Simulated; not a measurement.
Reaction (redistribution): `F[SiH2][InH2]` + `C[SiH2][SiH2][AsH2]` → `[AsH2][InH2]` + `C[SiH2][SiH2][SiH2]F`

Program: an electronic-structure code. Geometries: PBE0-D4/def2-TZVP. ΔE: electronic, gas phase. CCSD(T)/CBS is the MP2 limit (def2-TZVPP, def2-QZVPP) plus CCSD(T) − MP2 in def2-TZVPP, frozen cores. DFT in def2-TZVPP. B3LYP here is the variant with VWN-RPA as its local correlation; programs differ in this. Elements past krypton have def2 core potentials. For As, In outer-core shells are correlated without core-valence functions, which leaves a few kJ/mol of doubt a bond. Scalar relativity is left out up to krypton. One conformer a species, not always the lowest.

```
             level  ΔE (kJ/mol)  difference from CCSD(T)/CBS
            PBE-D4        -27.4                          1.3
          B3LYP-D4        -28.1                          0.6
               PBE        -27.6                          1.1
             B3LYP        -28.5                          0.2
     HF/def2-TZVPP        -30.0                         -1.3
    MP2/def2-TZVPP        -26.6                          2.1
SCS-MP2/def2-TZVPP        -25.9                          2.8
     HF/def2-QZVPP        -29.9                         -1.2
    MP2/def2-QZVPP        -27.5                          1.2
SCS-MP2/def2-QZVPP        -26.7                          2.0
       CCSD(T)/CBS        -28.7                            0
```

Largest T1 diagnostic among the species: 0.014.

CCSD(T)/CBS has its own doubt, a few kJ/mol and more with outer-core shells, so smaller differences from it don't rank the levels.

Wall-clock times of runs on species here (6 to 14 atoms): PBE-D4/def2-TZVPP single point (4 runs), 2 to 3.1 s each on 2 to 4 threads, plus one NVIDIA H100 GPU for one of the runs; PBE0-D4/def2-TZVP vibrational analysis (2 runs), 71 to 79 s each on 2 threads. They ran on various AMD EPYC and Arm Neoverse processors. The hosts and some GPUs were shared, so the times are rough. The program was a development build.
